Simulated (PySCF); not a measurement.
## J couplings in [C₁₀H₇O]-

Cartesian coordinates in Å; atom numbers follow the order of the lines, from 1:
```xyz
18

O     3.441   -1.640   -0.478
C     2.405   -0.967   -0.298
C     2.469    0.476   -0.033
C     1.366    1.257    0.166
C     0.049    0.713    0.131
C    -1.107    1.493    0.329
C    -2.377    0.944    0.290
C    -2.510   -0.443    0.043
C    -1.401   -1.235   -0.155
C    -0.073   -0.704   -0.123
C     1.070   -1.488   -0.325
H     3.477    0.905   -0.004
H     1.477    2.332    0.359
H    -0.978    2.565    0.519
H    -3.261    1.568    0.446
H    -3.509   -0.893    0.009
H    -1.521   -2.306   -0.345
H     0.961   -2.561   -0.516
```

Total charge -1.

Indirect spin–spin couplings were computed at B3LYP/pcJ-1 (without the spin–dipole term) (PySCF 2.14) on a PBE0-D3(BJ)/def2-SVP structure, for the isolated molecule, without vibrational or relativistic corrections. Couplings are averaged over pairs made equivalent by symmetry, fast rotation or ring inversion, so a value needn't be that of the named pair in this geometry, while other rotamers aren't included; one pair stands for each set, and the list holds a selection of those of at least 0.8 Hz over up to four bonds, among pairs with at least one H atom (others weren't computed).

Isotopes: ¹³C, ¹H.

| pair | bonds | J (Hz) |
| --- | --- | --- |
| C3, H12 | 1 | 156.3 |
| C4, H13 | 1 | 152.8 |
| C6, H14 | 1 | 153.6 |
| C7, H15 | 1 | 160.8 |
| C8, H16 | 1 | 155.3 |
| C9, H17 | 1 | ? |
| C11, H18 | 1 | 156.0 |
| C4, H12 | 2 | ? |
| C8, H15 | 2 | 2.4 |
| C8, H17 | 2 | 1.6 |
| C10, H17 | 2 | 2.4 |
| C2, H13 | 3 | ? |
| C3, H18 | 3 | 5.3 |
| C5, H12 | 3 | 9.0 |
| C6, H13 | 3 | 5.5 |
| C9, H15 | 3 | ? |
| C9, H18 | 3 | 7.2 |
| C10, H14 | 3 | 5.8 |
| H12, H13 | 3 | ? |
| H14, H15 | 3 | ? |
| H16, H17 | 3 | 9.2 |
| C9, H14 | 4 | -1.3 |
| C11, H13 | 4 | ? |
| H12, H18 | 4 | 2.0 |
| H14, H16 | 4 | ? |
| H15, H17 | 4 | 0.9 |

Question: Estimate the withheld couplings, with signs.

Answer: 
- ¹J(C9,H17) = 157.8 Hz (bond length 1.095 Å, sp2 carbon)
- ²J(C4,H12) = 1.8 Hz (angle at C3 121°)
- ³J(C2,H13) = 8.2 Hz (dihedral angle 180°)
- ³J(C9,H15) = 7.1 Hz (dihedral angle 180°)
- ³J(H12,H13) = 9.9 Hz (dihedral angle 0°)
- ³J(H14,H15) = 8.4 Hz (dihedral angle 0°)
- ⁴J(C11,H13) = -1.3 Hz
- ⁴J(H14,H16) = 1.2 Hz

Timing: the B3LYP/pcJ-1 indirect spin-spin coupling run behind this (18 atoms in its input) took 45 s (wall time) on 2 threads of AMD EPYC 7R43, with a peak memory of 1.8 GiB. The host was shared with other jobs.
